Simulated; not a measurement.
Consider the cleavage of the Si–Si bond: `O=C1C[SiH]1[SiH3]` + `CC#CS` → `CC#CS[SiH3]` + `O=C1C[SiH2]1`.

Gas-phase electronic energies from the program, PBE0-D4/def2-TZVP geometries. CCSD(T)/CBS is the MP2 limit (def2-TZVPP, def2-QZVPP) plus CCSD(T) − MP2 in def2-TZVPP, frozen cores. DFT in def2-TZVPP. Each species was taken in one conformer, which may not be the lowest.

```
             level  ΔE (kcal/mol)  difference from CCSD(T)/CBS
           PBE0-D4           -9.1                          1.9
           ωB97X-V          -10.7                          0.3
           ωB97M-V          -11.7                         -0.7
               PBE           -7.8                          3.2
    MP2/def2-TZVPP          -12.9                         -1.9
   CCSD/def2-TZVPP          -10.8                          0.2
CCSD(T)/def2-TZVPP          -10.5                          0.5
    MP2/def2-QZVPP          -13.2                         -2.2
SCS-MP2/def2-QZVPP          -13.1                         -2.1
     MP2/CBS(def2)          -13.4                         -2.4
       CCSD(T)/CBS          -11.0                            0
```

Largest T1 diagnostic among the species: 0.017.

From PBE to PBE0 (25 % exact exchange), in def2-TZVPP and without D4, ΔE moves by −1.1 kcal/mol.

CCSD(T)/CBS has its own doubt, a few kJ/mol and more with outer-core shells, so smaller differences from it don't rank the levels.

Wall-clock times of runs on species here (8 to 11 atoms): PBE0-D4/def2-TZVPP single point (4 runs), 2.9 to 3.8 s each; B97M-V/def2-TZVPP single point (3 runs), 8.5 to 11 s each; PBE0-D4/def2-TZVP relaxation (4 runs), 21 to 78 s each; PBE0-D4/def2-TZVP vibrational analysis (3 runs), 94 s to 2.8 min each. They ran on 2 to 4 threads of Arm Neoverse V1 or Arm Neoverse V2 (where recorded). Some hosts were shared, so the times are rough. The program was a development build.
